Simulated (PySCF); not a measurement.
Input for PySCF:
```python
from pyscf import gto, scf, dft

mol = gto.M(
    atom='''
C     0.001280   -0.213169   -1.078047
Cl   -0.000672    0.111933    0.566070
H     0.942726   -0.308186   -1.577080
H    -0.938979   -0.315655   -1.577838
''',
    basis='aug-cc-pvdz',
    charge=0,
    spin=1,
    verbose=4,
)

mf = dft.UKS(mol)
mf.xc = 'blyp'
mf.kernel()
```

What does this run give for the Mulliken (on the basis functions themselves) charges in atom order, dipole moment, <S^2>?


```
Property                                                                                           Result
------------------------------------------------------------------  -------------------------------------
Mulliken (on the basis functions themselves) charges in atom order  C1 0.61, Cl2 0.05, H3 -0.33, H4 -0.33
dipole moment                                                                                      0.88 D
<S^2>                                                                                               0.753
```

These values belong to the state on which the SCF converged, which isn't shown to be the lowest. Mulliken charges are unreliable in a basis with diffuse functions such as aug-cc-pVDZ: the positive carbon and negative hydrogens here are an artefact of how the overlap is shared out, not the real polarity of the C–H bonds.
